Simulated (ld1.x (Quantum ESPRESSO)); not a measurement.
## radium: TM pseudisation with LDA (PZ), scalar-relativistic reference atom.

```json
{
 "Element": "Ra (Z = 88)",
 "Generator": "ld1.x (Quantum ESPRESSO) 7.5",
 "Type": "norm-conserving Troullier–Martins (Kleinman–Bylander form)",
 "Functional": "LDA (PZ)",
 "Relativity": "scalar-relativistic",
 "Frozen core": "[Xe] 4f14 5d10",
 "Valence charge": "10",
 "Reference configuration": "6s2 6p6 6d0 7s0 7p0 (charge +2)",
 "Partial waves": "6s (bound): rc 2.30 bohr; 6p (bound): rc 2.10 bohr; 6d (bound, empty): rc 4.20 bohr",
 "Local potential": "all-electron potential smoothed inside 1.75 bohr (lloc = -2)",
 "Core correction": "a·sin(br)/r model core, default radius (core density twice the valence density)"
}
```

Poles of the logarithmic derivatives, all-electron (AE) and pseudo (PS). s: poles at -3.5, -0.4, 2.7 (AE) and -3.5, -0.8, 0.3, 3.2 (PS) Ry. p: poles at -2.1, 0.3, 3.7 (AE) and -2.1, 0.3, 2.7 (PS) Ry. d: poles at -0.7, 1.7 (AE) and -0.7, 1.4, 3.7 (PS) Ry. Test radius 4.56 bohr.

* Cutoffs needed: 35 Ry and 50 Ry (the cutoffs (Ry, on a coarse ladder) from which the occupation-weighted sum of valence levels, in a spherical-Bessel basis at the reference potential, stays within 10 and 1 mRy of its value at 400 Ry)
* Ghost test: no extra level below or beside the all-electron valence levels (s, p, d, f tested) (spherical-Bessel basis up to 400 Ry, 20 bohr box)
* Configuration tests: 1 of 9 tests not solved or not reliable; not counted: 6s2 6p6 6d0 7s0 7p2 (solver errors, printed error -646 eV)

Timing: the run behind this took 6.2 s on one thread (processor not recorded).
